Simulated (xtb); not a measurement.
xtb input (GFN2-xTB):

```bash
xtb mol.xyz --gfn 2 --sp --chrg 0 --uhf 1
```
mol.xyz:
```
3

Ag    -0.00000000    -0.00000000    -0.63988361
C      0.00000000     0.00000000     1.51185450
O      0.00000000     0.00000000     2.62542533
```

Output:

```
           -------------------------------------------------
          |                Calculation Setup                |
           -------------------------------------------------

           -------------------------------------------------
          |                 G F N 2 - x T B                 |
           -------------------------------------------------

        Reference                      10.1021/acs.jctc.8b01176
      * Hamiltonian:
        H0-scaling (s, p, d)           1.850000    2.230000    2.230000
        zeta-weighting                 0.500000
      * Dispersion:
        s8                             2.700000
        a1                             0.520000
        a2                             5.000000
        s9                             5.000000
      * Repulsion:
        kExp                           1.500000    1.000000
        rExp                           1.000000
      * Coulomb:
        alpha                          2.000000
        third order                    shell-resolved
        anisotropic                    true
        a3                             3.000000
        a5                             4.000000
        cn-shift                       1.200000
        cn-exp                         4.000000
        max-rad                        5.000000

          ...................................................
          :                      SETUP                      :
          :.................................................:
          :  # basis functions                  18          :
          :  # atomic orbitals                  17          :
          :  # shells                            7          :
          :  # electrons                        21          :
          :  max. iterations                   250          :
          :  Hamiltonian                  GFN2-xTB          :
          :  restarted?                      false          :
          :  GBSA solvation                  false          :
          :  PC potential                    false          :
          :  electronic temp.          300.0000000     K    :
          :  accuracy                    1.0000000          :
          :  -> integral cutoff          0.2500000E+02      :
          :  -> integral neglect         0.1000000E-07      :
          :  -> SCF convergence          0.1000000E-05 Eh   :
          :  -> wf. convergence          0.1000000E-03 e    :
          :  Broyden damping             0.4000000          :
          :  net charge                          0          :
          :  unpaired electrons                  1          :
          ...................................................

 iter      E             dE          RMSdq      gap      omega  full diag
   1     -9.8956703 -0.989567E+01  0.278E+01    2.31       0.0  T
   2     -9.9668247 -0.711543E-01  0.988E+00    0.00       1.0  T
   3     -9.9687625 -0.193784E-02  0.150E+01    1.02       1.0  T
   4     -9.9928425 -0.240800E-01  0.941E+00    0.00       1.0  T
   5    -10.0162418 -0.233994E-01  0.812E+00    0.00       1.0  T
   6    -10.0180810 -0.183913E-02  0.748E+00    0.00       1.0  T
   7    -10.0347964 -0.167154E-01  0.454E+00    0.04       1.0  T
   8    -10.0296808  0.511555E-02  0.611E+00    0.00       1.0  T
   9    -10.0358988 -0.621791E-02  0.449E+00    0.00       1.0  T
  10    -10.0407035 -0.480478E-02  0.250E+00    0.00       1.0  T
  11    -10.0430620 -0.235845E-02  0.827E-01    0.00       1.0  T
  12    -10.0433203 -0.258299E-03  0.368E-01    0.00       1.0  T
  13    -10.0433828 -0.625305E-04  0.511E-02    0.00       1.1  T
  14    -10.0433844 -0.153128E-05  0.804E-03    0.00       7.2  T
  15    -10.0433844 -0.585663E-07  0.600E-03    0.00       9.6  T
  16    -10.0433844 -0.187128E-07  0.197E-03    0.00      29.3  T
  17    -10.0433844  0.339524E-09  0.196E-03    0.00      29.4  T
  18    -10.0433844 -0.171262E-08  0.338E-04    0.00     171.0  T
  19    -10.0433844 -0.473914E-10  0.557E-05    0.00    1037.0  T

   *** convergence criteria satisfied after 19 iterations ***

         #    Occupation            Energy/Eh            Energy/eV
      -------------------------------------------------------------
         1        2.0000           -0.7484025             -20.3651
       ...           ...                  ...                  ...
         5        2.0000           -0.4755826             -12.9413
         6        2.0000           -0.3810357             -10.3685
         7        2.0000           -0.3810357             -10.3685
         8        2.0000           -0.3790599             -10.3147
         9        2.0000           -0.3790599             -10.3147
        10        2.0000           -0.3737626             -10.1706
        11        0.3531           -0.2448683              -6.6632 (HOMO)
        12        0.3531           -0.2448683              -6.6632 (LUMO)
        13        0.2938           -0.2446101              -6.6562
        14                         -0.0966429              -2.6298
        15                         -0.0966429              -2.6298
        16                          0.1281739               3.4878
        17                          0.9462364              25.7484
      -------------------------------------------------------------
                  HL-Gap            0.0000000 Eh            0.0000 eV
             Fermi-level           -0.2773794 Eh           -7.5479 eV

 SCC (total)                   0 d,  0 h,  0 min,  0.002 sec
 SCC setup                      ...        0 min,  0.000 sec (  3.192%)
 Dispersion                     ...        0 min,  0.000 sec (  1.275%)
 classical contributions        ...        0 min,  0.000 sec (  0.787%)
 integral evaluation            ...        0 min,  0.000 sec ( 18.924%)
 iterations                     ...        0 min,  0.001 sec ( 60.059%)
 molecular gradient             ...        0 min,  0.000 sec ( 13.187%)
 printout                       ...        0 min,  0.000 sec (  2.221%)

         :::::::::::::::::::::::::::::::::::::::::::::::::::::
         ::                     SUMMARY                     ::
         :::::::::::::::::::::::::::::::::::::::::::::::::::::
         :: total energy              -9.962831362923 Eh    ::
         :: gradient norm              0.211163733037 Eh/a0 ::
         :: HOMO-LUMO gap              0.000000000000 eV    ::
         ::.................................................::
         :: SCC energy               -10.043384443958 Eh    ::
         :: -> isotropic ES            0.005977055415 Eh    ::
         :: -> anisotropic ES          0.002232331446 Eh    ::
         :: -> anisotropic XC         -0.007745467881 Eh    ::
         :: -> dispersion             -0.001236561165 Eh    ::
         :: repulsion energy           0.080553081035 Eh    ::
         :: add. restraining           0.000000000000 Eh    ::
         :: total charge              -0.000000000000 e     ::
         :::::::::::::::::::::::::::::::::::::::::::::::::::::

           -------------------------------------------------
          |                Property Printout                |
           -------------------------------------------------

    * Orbital Energies and Occupations

         #    Occupation            Energy/Eh            Energy/eV
      -------------------------------------------------------------
         1        2.0000           -0.7484025             -20.3651
         2        2.0000           -0.6133474             -16.6900
         3        2.0000           -0.5698782             -15.5072
         4        2.0000           -0.5698782             -15.5072
         5        2.0000           -0.4755826             -12.9413
         6        2.0000           -0.3810357             -10.3685
         7        2.0000           -0.3810357             -10.3685
Note: The following floating-point exceptions are signalling: IEEE_DENORMAL
normal termination of xtb
         8        2.0000           -0.3790599             -10.3147
         9        2.0000           -0.3790599             -10.3147
        10        2.0000           -0.3737626             -10.1706
        11        0.3531           -0.2448683              -6.6632 (HOMO)
        12        0.3531           -0.2448683              -6.6632 (LUMO)
        13        0.2938           -0.2446101              -6.6562
        14                         -0.0966429              -2.6298
        15                         -0.0966429              -2.6298
        16                          0.1281739               3.4878
        17                          0.9462364              25.7484
      -------------------------------------------------------------
                  HL-Gap            0.0000000 Eh            0.0000 eV
             Fermi-level           -0.2773794 Eh           -7.5479 eV

     #   Z          covCN         q      C6AA      α(0)
     1  47 Ag       0.843     0.060   260.179    33.524
     2   6 C        1.699     0.082    29.356     8.775
     3   8 O        0.856    -0.142    17.153     5.553

 Mol. C6AA /au·bohr⁶  :        649.223109
 Mol. C8AA /au·bohr⁸  :      39454.982664
 Mol. α(0) /au        :         47.851514

Wiberg/Mayer (AO) data.
largest (>0.10) Wiberg bond orders for each atom

 ---------------------------------------------------------------------------
     #   Z sym  total        # sym  WBO       # sym  WBO       # sym  WBO
 ---------------------------------------------------------------------------
     1  47 Ag   0.929 --     2 C    0.867
     2   6 C    3.052 --     3 O    2.186     1 Ag   0.867
     3   8 O    2.248 --     2 C    2.186
 ---------------------------------------------------------------------------

Topologies differ in total number of bonds
Writing topology from bond orders to xtbtopo.mol

molecular dipole:
                 x           y           z       tot (Debye)
 q only:        0.000       0.000      -0.544
   full:        0.000      -0.000      -1.370       3.482
molecular quadrupole (traceless):
                xx          xy          yy          xz          yz          zz
 q only:        1.372       0.000       1.372       0.000       0.000      -2.744
  q+dip:        0.057       0.000       0.057      -0.000       0.000      -0.114
   full:        1.486      -0.000       1.486      -0.000       0.000      -2.972

           -------------------------------------------------
          | TOTAL ENERGY               -9.962831362923 Eh   |
          | GRADIENT NORM               0.211163733037 Eh/α |
          | HOMO-LUMO GAP               0.000000000000 eV   |
           -------------------------------------------------

------------------------------------------------------------------------
------------------------------------------------------------------------
 total:
 SCF:
```
